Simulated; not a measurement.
Reactions of CH₇FSiSn, SMILES `F[CH]([SiH3])[SnH3]`.

Computed with an electronic-structure code on PBE0-D4/def2-TZVP structures; ΔE is electronic, products minus reactants. CCSD(T)/CBS is the MP2 limit (def2-TZVPP, def2-QZVPP) plus CCSD(T) − MP2 in def2-TZVPP, frozen cores. This one scheme is used for every species. Functionals use def2-TZVPP. def2 core potentials past Kr. For In, Sn outer-core shells are correlated without core-valence functions, which leaves a few kJ/mol of doubt a bond. Each species was taken in one conformer, which may not be the lowest.

```csv
reaction,ωB97M-V (kJ/mol),HF/CBS(def2) (kJ/mol),CCSD(T)/CBS(def2) (kJ/mol)
`F[CH]([SiH3])[SnH3]` + `C#CN` → `C#CN[SiH3]` + `F[CH2][SnH3]`,-59,-79,-60
`F[CH]([SiH3])[SnH3]` + NH₃ → `NC(F)[SiH3]` + `[SnH4]`,1,-10,14
`F[CH]([SiH3])[SnH3]` + `[F][InH2]` → `[F][InH][SiH3]` + `F[CH2][SnH3]`,-42,-48,-46
`F[CH]([SiH3])[SnH3]` + silanol → `[SiH3][O][SnH3]` + `FC[SiH3]`,-60,-89,-61
`F[CH]([SiH3])[SnH3]` + `OB(O)F` → `OB(F)O[SiH3]` + `F[CH2][SnH3]`,-98,-128,-98
`F[CH]([SiH3])[SnH3]` + `C[SiH2]O` → `C[SiH](O)[SnH3]` + `FC[SiH3]`,-45,-46,-44
`F[CH]([SiH3])[SnH3]` + `CC#CS` → `CC#CS[SiH3]` + `F[CH2][SnH3]`,-68,-77,-70
`F[CH]([SiH3])[SnH3]` + CH₃NH₂ → `C[NH][SnH3]` + `FC[SiH3]`,-12,-26,-14
`F[CH]([SiH3])[SnH3]` + `NCBCl` → `[SiH3]NCBCl` + `F[CH2][SnH3]`,-47,-63,-46
`F[CH]([SiH3])[SnH3]` + H–F → `[F][SnH3]` + `FC[SiH3]`,-84,-117,-75
```

Largest T1 diagnostic: 0.016, for `[F][InH2]`.

Wall-clock times of runs on species here (2 to 12 atoms): PBE0-D4/def2-TZVPP single point (24 runs), 0.15 to 6 s each; wB97M-V/def2-TZVPP single point (24 runs), 0.55 to 25 s each; PBE0-D4/def2-TZVP relaxation (24 runs), 0.76 to 85 s each; PBE0-D4/def2-TZVP vibrational analysis (21 runs), 1.2 s to 6.5 min each. They ran on 2 to 4 threads of various AMD EPYC, Arm Neoverse and Intel Xeon processors (where recorded). Some hosts were shared, and the program was a development build.
